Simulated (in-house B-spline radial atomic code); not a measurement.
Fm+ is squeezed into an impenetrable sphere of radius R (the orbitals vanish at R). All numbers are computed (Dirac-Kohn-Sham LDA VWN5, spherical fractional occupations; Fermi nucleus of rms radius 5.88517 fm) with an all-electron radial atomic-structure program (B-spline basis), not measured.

Energies in eV above the free ion in [Rn] 5f12 7s1:

```csv
R (bohr),highest level (eV),[Rn] 5f12 7s1,[Xe] 4f14 5d10 5f12 6s2 6p5 7s1 7d1,[Rn] 5f13
7.57,-9.69,0.09647,37.7,-0.1863
6.64,-9.37,0.3156,40.16,-0.1452
4.91,-6.54,2.781,53.55,0.527
4.2,-2.38,7.33,69.14,2.308
3.64,5.07,17.2,94.58,7.195
2.86,34,69.02,192,39.4
2.51,65.7,142.1,305.6,90.58
2.07,150,393,648,281.2
1.99,176,480.3,760.1,350.2
1.51,483,1842,2375,1487
```

Question: Does [Xe] 4f14 5d10 5f12 6s2 6p5 7s1 7d1 fall below [Rn] 5f12 7s1 under compression?

Answer: No, it stays above over the whole range.

Question: Does [Rn] 5f13 fall below [Rn] 5f12 7s1 under compression?

Answer: It lies below at every radius listed.

The highest level is first positive in the row R = 3.64 bohr, pushed up by confinement above the zero of the free ion's potential. Each configuration is held fixed and needn't be the lowest in the sphere.

Time and hardware: 31 timed runs behind this needed 0.89 to 2 s of wall time each (median 1 s), on one thread (processor not recorded).
